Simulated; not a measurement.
Values are calculated unless marked as measured or tabulated.
Tl XLIV, 38 electrons, occupied as [Kr] 4d2 (the NIST ground configuration). Level of theory: scalar-relativistic Kohn-Sham, PBE, spin-polarised, spherical densities, finite nucleus; open shells are filled with parallel spins first (spin-orbit coupling, left out, can overturn this in heavy ions); Fermi nuclear charge, rms radius 5.4759 fm (a radial shooting solver on a logarithmic mesh with Libxc functionals).

Radial electron density D(r) = 4 pi r^2 rho(r):

```
   r/bohr * D(r) (the largest magnitude, 152, reaches the edge; | marks zero)
0.0007009 |  *
0.0007903 |  *
 0.000891 |   *
 0.001005 |   *
 0.001133 |    *
 0.001277 |     *
  0.00144 |      *
 0.001624 |       *
 0.001831 |         *
 0.002064 |          *
 0.002327 |            *
 0.002624 |              *
 0.002958 |                 *
 0.003336 |                   *
 0.003761 |                      *
 0.004207 |                        *
 0.004743 |                           *
 0.005348 |                              *
 0.006029 |                                 *
 0.006798 |                                   *
 0.007665 |                                     *
 0.008642 |                                       *
 0.009744 |                                        *
  0.01099 |                                        *
  0.01239 |                                        *
  0.01397 |                                       *
  0.01575 |                                     *
  0.01775 |                                    *
  0.02002 |                                    *
  0.02257 |                                    *
  0.02545 |                                     *
  0.02869 |                                        *
  0.03235 |                                            *
  0.03648 |                                                *
  0.04113 |                                                    *
  0.04637 |                                                      *
  0.05228 |                                                      *
  0.05895 |                                                    *
  0.06646 |                                                *
  0.07494 |                                            *
  0.08449 |                                         *
  0.09526 |                                        *
   0.1074 |                                           *
   0.1211 |                                              *
   0.1365 |                                                 *
    0.154 |                                               *
   0.1736 |                                         *
   0.1942 |                                 *
   0.2189 |                        *
   0.2468 |                  *
   0.2783 |                *
   0.3138 |               *
   0.3538 |               *
   0.3989 |            *
   0.4497 |         *
   0.5071 |     *
   0.5717 |  *
   0.6446 |*
   0.7268 *
   0.8195 *
   0.9239 *
    1.042 *
    1.175 *
```

D(r) has 3 maxima, at r = 0.0108, 0.0494, 0.139 bohr, and minima at 0.0208, 0.0908 bohr, inside which lie 1.87, 10.96 electrons.

Timing: the calculation behind this needed 0.25 s on one thread (processor not recorded).
